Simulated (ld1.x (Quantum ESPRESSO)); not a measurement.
# Logarithmic derivatives: Po, TM semilocal

```
Element                 : polonium
Generator               : ld1.x (Quantum ESPRESSO) 7.5
Type                    : norm-conserving Troullier–Martins (semilocal form)
Functional              : LDA (PZ)
Relativity              : scalar-relativistic
Frozen core             : [Xe] 4f14 5d10
Valence charge          : 6
Reference configuration : 6s2 6p2 (charge +2)
Partial waves           : 6s (bound): rc 1.75 bohr; 6p (bound): rc 2.30 bohr; 6d channel at 0.25 Ry: rc 1.75 bohr
Local potential         : the d channel
Core correction         : Bessel-smoothed model core inside 1.02 bohr
```

The phase is arctan(r·u′/u) with u = r·R(r), unwrapped; energies in Ry, scanned from -5 to 5 Ry. A pole is an energy at which the radial function vanishes at the test radius. The pseudo phase is shifted by a multiple of π to meet the all-electron one at the reference energy, and phase errors are pseudo minus all-electron; the curves can meet again beyond the range given. Levels narrower than the energy grid can be missing from the lists of poles.

```
channel  radius (bohr)  reference energy (Ry)  poles, all-electron  poles, pseudo  unbroken range about the reference energy with phases within 0.05 rad  phase error 1 Ry above the reference energy (rad)
      s           2.49                  -2.52                -1.33          -1.35                                                              below 1.2                                             -0.002
      p           2.49                  -1.58                 0.62           0.52                                                              below 2.4                                             -0.004
      d           2.49                   0.25          -3.69, 3.67           0.35                                                             0.1 to 0.3                                             -3.004
```

Phases in the s channel:

```csv
E (Ry),all-electron,pseudo
-5.00,1.280,1.279
-4.74,1.256,1.255
-4.48,1.224,1.222
-4.22,1.181,1.179
-3.96,1.118,1.116
-3.70,1.020,1.017
-3.44,0.845,0.842
-3.18,0.482,0.478
-2.92,-0.226,-0.229
-2.66,-0.885,-0.885
-2.40,-1.206,-1.206
-2.14,-1.366,-1.367
-1.88,-1.460,-1.461
-1.62,-1.521,-1.523
-1.36,-1.567,-1.569
-1.10,-1.602,-1.606
-0.84,-1.633,-1.637
-0.58,-1.659,-1.665
-0.32,-1.684,-1.692
-0.06,-1.708,-1.719
0.20,-1.733,-1.747
0.46,-1.760,-1.779
0.72,-1.789,-1.815
0.98,-1.823,-1.860
1.24,-1.863,-1.917
1.50,-1.914,-1.997
1.76,-1.980,-2.115
2.02,-2.073,-2.310
2.28,-2.209,-2.653
2.54,-2.423,-3.199
2.80,-2.768,-3.741
3.06,-3.245,-4.078
3.32,-3.696,-4.269
3.58,-4.001,-4.385
3.84,-4.189,-4.462
4.10,-4.310,-4.517
4.36,-4.392,-4.559
4.62,-4.451,-4.592
4.88,-4.496,-4.619
```

Cost: the run behind this took 3 s (wall time) on one thread (processor not recorded).
